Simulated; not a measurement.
Caution: the highest occupied level lies above zero: the isolated polyanion is unbound against loss of an electron, or held by its Coulomb barrier alone, so the level follows the basis.

Species: [B8H8]2- (charge -2, multiplicity 1).

Q: Give a relaxed geometry from PBE0-D3(BJ)/def2-SVPD.

A: the end point of this relaxation.
Z-matrix (Å, degrees):
```
B
H 1 1.2273
B 1 1.7202 2 118.73
H 3 1.2220 1 123.38 2 0.00
B 3 1.6202 4 131.50 1 180.00
H 5 1.2220 3 131.50 4 0.00
B 5 1.7201 6 123.38 3 180.00
H 7 1.2273 5 118.73 6 0.00
B 3 1.8141 4 135.98 5 -93.30
H 9 1.2273 3 122.77 4 14.58
B 9 1.7202 10 118.73 3 147.92
H 11 1.2220 9 123.38 10 0.00
B 11 1.6202 12 131.50 9 180.00
H 13 1.2220 11 131.50 12 0.00
B 13 1.7201 14 123.38 11 180.00
H 15 1.2273 13 118.73 14 0.00
```
